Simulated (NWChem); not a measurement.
System: C2H5BFN; SMILES of its parts BF.CC#N

Output (shortened):

```
             Northwest Computational Chemistry Package (NWChem) 7.3.0
             --------------------------------------------------------

 C1  symmetry detected

                             Geometry "geometry" -> ""
                             -------------------------

 Output coordinates in angstroms (scale by  1.889725989 to convert to a.u.)

  No.       Tag          Charge          X              Y              Z
 ---- ---------------- ---------- -------------- -------------- --------------
    1 B                    5.0000     0.62054318    -1.54460954    -0.00039823
    2 H                    1.0000     1.29649842    -1.66019176     1.03285555
    3 H                    1.0000     1.29448590    -1.65754855    -1.03538242
    4 F                    9.0000    -0.58876521    -2.23672109     0.00001539
    5 C                    6.0000    -0.25399826     2.56796321    -0.00039030
    6 C                    6.0000     0.03671024     1.14786252     0.00043637
    7 N                    7.0000     0.27371889     0.00774773     0.00068149
    8 H                    1.0000    -1.35143717     2.72221430     0.02592064
    9 H                    1.0000     0.15019472     3.04520227    -0.91584300
   10 H                    1.0000     0.19412505     3.05467277     0.88925500

 Effective nuclear repulsion energy (a.u.)     145.1057567918

                                 NWChem DFT Module
                                 -----------------

 Summary of "ao basis" -> "ao basis" (spherical)
 ------------------------------------------------------------------------------
       Tag                 Description            Shells   Functions and Types
 ---------------- ------------------------------  ------  ---------------------
 B                          pcseg-1                  6       14   3s2p1d
 H                          pcseg-1                  3        5   2s1p
 F                          pcseg-1                  6       14   3s2p1d
 C                          pcseg-1                  6       14   3s2p1d
 N                          pcseg-1                  6       14   3s2p1d

            General Information
            -------------------
          SCF calculation type: DFT
          Wavefunction type:  closed shell.
          No. of atoms     :    10
          No. of electrons :    38
           Alpha electrons :    19
            Beta electrons :    19
          Charge           :     0
          Spin multiplicity:     1
          Use of symmetry is: off; symmetry adaption is: off
          Maximum number of iterations: 150
          AO basis - number of functions:    95
                     number of shells:    45
          Convergence on energy requested:  1.00D-06
          Convergence on density requested:  1.00D-05
          Convergence on gradient requested:  5.00D-04

              XC Information
              --------------
                         PBE0 Method XC Functional
                     Hartree-Fock (Exact) Exchange  0.250
          PerdewBurkeErnzerhof Exchange Functional  0.750
            Perdew 1991 LDA Correlation Functional  1.000 local
           PerdewBurkeErnz. Correlation Functional  1.000 non-local

             Grid Information
             ----------------
          Grid used for XC integration:  medium
          Radial quadrature: Mura-Knowles
          Angular quadrature: Lebedev.
          Tag              B.-S. Rad. Rad. Pts. Rad. Cut. Ang. Pts.
          ---              ---------- --------- --------- ---------
          B                   0.85       49          12.0       434
          H                   0.35       45          13.0       434
          F                   0.50       49          13.0       434
          C                   0.70       49          12.0       434
          N                   0.65       49          10.0       434
          Grid pruning is: on
          Number of quadrature shells:   470
          Spatial weights used:  Erf1

      Superposition of Atomic Density Guess
      -------------------------------------

 Sum of atomic energies:        -255.94510344

      Non-variational initial energy
      ------------------------------

 Total energy =    -258.201063
 1-e energy   =    -635.611871
 2-e energy   =     232.305052
 HOMO         =      -0.332818
 LUMO         =       0.017762

     ---------------------------------------------
      Total Density - Mulliken Population Analysis
     ---------------------------------------------

    Atom       Charge   Shell Charges
 -----------   ------   -------------------------------------------------------
    1 B    5     4.57   2.00  0.67  0.34  1.28  0.20  0.08
    2 H    1     1.13   0.78  0.34  0.01
    3 H    1     1.13   0.78  0.34  0.01
    4 F    9     9.56   2.00  0.97  0.95  3.63  2.00  0.00
    5 C    6     6.25   2.00  0.77  0.38  2.04  1.05  0.02
    6 C    6     5.43   2.00  0.80  0.44  1.59  0.55  0.06
    7 N    7     7.57   2.00  0.88  0.73  2.47  1.46  0.02
    8 H    1     0.79   0.66  0.11  0.02
    9 H    1     0.79   0.66  0.11  0.02
   10 H    1     0.79   0.66  0.11  0.02

   convergence    iter        energy       DeltaE   RMS-Dens  Diis-err
 ---------------- ----- ----------------- --------- --------- ---------
 d= 0,ls=0.0,diis     1   -258.2207572672 -4.03D+02  1.71D-02  8.75D-01
 d= 0,ls=0.0,diis     2   -258.0324913826  1.88D-01  1.04D-02  2.89D+00
 d= 0,ls=0.0,diis     3   -258.3328575276 -3.00D-01  2.31D-03  9.09D-02
 d= 0,ls=0.0,diis     4   -258.3381512087 -5.29D-03  1.11D-03  4.35D-02
 d= 0,ls=0.0,diis     5   -258.3422595933 -4.11D-03  2.00D-04  5.36D-04
  Resetting Diis
 d= 0,ls=0.0,diis     6   -258.3423185683 -5.90D-05  4.25D-05  2.91D-05
 d= 0,ls=0.0,diis     7   -258.3423222832 -3.71D-06  1.26D-05  1.18D-06
 d= 0,ls=0.0,diis     8   -258.3423222982 -1.50D-08  6.46D-06  1.14D-06

         Total DFT energy =     -258.342322298169
      One electron energy =     -639.462892565574
           Coulomb energy =      269.774058362673
    Exchange-Corr. energy =      -33.759244887026
 Nuclear repulsion energy =      145.105756791758

 Numeric. integr. density =       37.999994357057

                       DFT Final Molecular Orbital Analysis
                       ------------------------------------

 Vector   17  Occ=2.000000D+00  E=-3.810876D-01
              MO Center= -2.7D-02, -1.1D+00,  1.1D-03, r^2= 3.6D+00
   Bfn.  Coefficient  Atom+Function         Bfn.  Coefficient  Atom+Function
  ----- ------------  ---------------      ----- ------------  ---------------
    29      0.464457   4 F  py               32      0.311354   4 F  py
    70      0.261715   7 N  px               56      0.249700   6 C  px
     4     -0.188833   1 B  px               73      0.140367   7 N  px
    59      0.136595   6 C  px               15     -0.119524   2 H  s
    20     -0.119489   3 H  s                81      0.109982   8 H  s

 Vector   18  Occ=2.000000D+00  E=-3.314848D-01
              MO Center=  3.8D-01, -1.7D+00, -1.7D-04, r^2= 2.2D+00
   Bfn.  Coefficient  Atom+Function         Bfn.  Coefficient  Atom+Function
  ----- ------------  ---------------      ----- ------------  ---------------
    28      0.329229   4 F  px               29     -0.322017   4 F  py
    32     -0.235546   4 F  py               15     -0.223524   2 H  s
    20     -0.223338   3 H  s                31      0.222912   4 F  px
     4     -0.213645   1 B  px               69      0.208999   7 N  s
    71     -0.169693   7 N  py                3     -0.149764   1 B  s

 Vector   19  Occ=2.000000D+00  E=-2.639187D-01
              MO Center=  6.9D-01, -1.5D+00, -1.4D-03, r^2= 2.7D+00
   Bfn.  Coefficient  Atom+Function         Bfn.  Coefficient  Atom+Function
  ----- ------------  ---------------      ----- ------------  ---------------
    30     -0.341466   4 F  pz                6      0.336155   1 B  pz
    15      0.306817   2 H  s                20     -0.307042   3 H  s
    16      0.278565   2 H  s                21     -0.278829   3 H  s
    33     -0.254013   4 F  pz               58     -0.174675   6 C  pz
    61     -0.142641   6 C  pz               72     -0.052570   7 N  pz

 Vector   20  Occ=0.000000D+00  E=-3.689438D-02
              MO Center= -7.4D-03,  9.4D-01,  5.7D-03, r^2= 3.0D+00
   Bfn.  Coefficient  Atom+Function         Bfn.  Coefficient  Atom+Function
  ----- ------------  ---------------      ----- ------------  ---------------
    59      0.613259   6 C  px               82      0.525357   8 H  s
    73     -0.495478   7 N  px               56      0.476915   6 C  px
    70     -0.402798   7 N  px               92     -0.268775  10 H  s
    87     -0.245279   9 H  s                81      0.211748   8 H  s
    45      0.191636   5 C  px               74     -0.144710   7 N  py

 Vector   21  Occ=0.000000D+00  E=-2.996461D-02
              MO Center=  1.9D-01,  9.6D-01, -5.3D-03, r^2= 3.2D+00
   Bfn.  Coefficient  Atom+Function         Bfn.  Coefficient  Atom+Function
  ----- ------------  ---------------      ----- ------------  ---------------
    61      0.606288   6 C  pz               75     -0.542688   7 N  pz
    87      0.482121   9 H  s                58      0.467590   6 C  pz
    92     -0.467237  10 H  s                72     -0.431245   7 N  pz
    16      0.234127   2 H  s                21     -0.234190   3 H  s
    47      0.212806   5 C  pz               86      0.186953   9 H  s

[...]
```

Level: PBE0/pcseg-1. The geometry was optimised at PBE-D3(BJ)/def2-SVP.

Question: Reconstruct the input file.

Answer: One answer among several that fit: the input that was run:
```
start job
memory heap 200 mb stack 900 mb global 1100 mb
geometry units angstroms noautoz
  B      0.778728    -1.530702    -0.043954
  H      1.394909    -1.628274     1.027815
  H      1.527549    -1.498085    -1.032058
  F     -0.333248    -2.361116    -0.167919
  C     -0.595279     2.439907     0.112399
  C     -0.132045     1.067428     0.058420
  N      0.243466    -0.033996     0.014928
  H     -1.702727     2.459930     0.067501
  H     -0.194269     3.017698    -0.744649
  H     -0.269728     2.920785     1.056826
end
basis spherical
  * library pcseg-1
end
dft
  xc pbe0
  iterations 150
  mulliken
end
task dft energy
```
